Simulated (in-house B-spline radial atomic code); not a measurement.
RPA and G0W0 for Rf4+, [Rn] 5f14, as one setting changes: the highest l of the empty states. Start: PBE0. A dash marks a level of low quasi-particle weight. Computed with a B-spline radial code for spherical atoms: all electrons, scalar-relativistic (spin-free one-electron X2C), finite nucleus, each spin shell either full or empty, empty states to the listed l with an (l + 1/2)⁻⁴ tail; G0W0 by contour deformation at full frequency.

Without the two-electron picture change, the correlation of inner shells comes somewhat too large for so heavy an element.

```json
{"highest l of the empty states": "5", "RPA summed (Eh)": "-8.106", "RPA extrapolated (Eh)": "-9.7757", "G0W0 level (eV)": "5f -65.10"}
{"highest l of the empty states": "6", "RPA summed (Eh)": "?", "RPA extrapolated (Eh)": "?", "G0W0 level (eV)": "?"}
{"highest l of the empty states": "7", "RPA summed (Eh)": "-9.0744", "RPA extrapolated (Eh)": "-9.7688", "G0W0 level (eV)": "5f -65.36"}
{"highest l of the empty states": "8", "RPA summed (Eh)": "?", "RPA extrapolated (Eh)": "?", "G0W0 level (eV)": "?"}
{"highest l of the empty states": "9", "RPA summed (Eh)": "-9.3895", "RPA extrapolated (Eh)": "-9.7068", "G0W0 level (eV)": "5f -65.37"}
{"highest l of the empty states": "10", "RPA summed (Eh)": "-9.4625", "RPA extrapolated (Eh)": "-9.6838", "G0W0 level (eV)": "5f -65.37"}
{"highest l of the empty states": "11", "RPA summed (Eh)": "-9.5091", "RPA extrapolated (Eh)": "-9.6658", "G0W0 level (eV)": "5f -65.36"}
```

**Question.** What belongs in the row for 8?

**Answer.** RPA summed (Eh): -9.2721; RPA extrapolated (Eh): -9.7411; G0W0 level (eV): 5f -65.39.

**Question.** What belongs in the row for 6?

**Answer.** RPA summed (Eh): -8.7347; RPA extrapolated (Eh): -9.8143; G0W0 level (eV): 5f -65.40.

Cost: 7 timed runs behind this took 7 to 14 s of wall time each (median 10 s), on one thread (processor not recorded).
